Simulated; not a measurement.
```yaml
crystal:
  periodic: [false, false, false]
  atoms:
    - {symbol: Be, position_ang: [-1.228965, 0.208021, -0.127175]}
    - {symbol: Be, position_ang: [0.422134, -1.165539, 0.183288]}
    - {symbol: Be, position_ang: [0.801915, 0.962915, -0.004845]}
    - {symbol: Br, position_ang: [-0.195666, 0.207081, 1.957404]}
    - {symbol: Br, position_ang: [2.346815, -0.453925, -0.401252]}
    - {symbol: Br, position_ang: [-1.425719, -1.856053, -0.629744]}
    - {symbol: Br, position_ang: [-0.720524, 2.097501, -0.977677]}
basis:
  gaussian: {orbitals: def2-TZVP, initial_orbitals: start.molden}
total_charge: 1
magnetization: {spin_polarized: true, initial_magnetization: 1}
hamiltonian: {xc: {name: wB97X-V}}
scf: {omitted_lower_state_checks: [starts]}
output: {orbitals: {seedname: orbitals}}
```

The file start.molden holds the orbitals of an earlier run on this structure, at another level or in another basis.

```sh
$ dft run in.yaml --threads 4 --pin off --events-out ev --progress --plain --max-ram 4787MiB
```

Question: Does this run fit into the memory that it is given?

Answer: No. It has 249 basis functions, and the program plans for 6 GiB where 5 GiB are given.

The wB97X-V/def2-TZVP single point behind this (7 atoms in its input) lasted 4.4 s of wall time on 4 threads of Intel Xeon at 2.5 GHz. The host was shared, so the time is rough. The program was a development build.
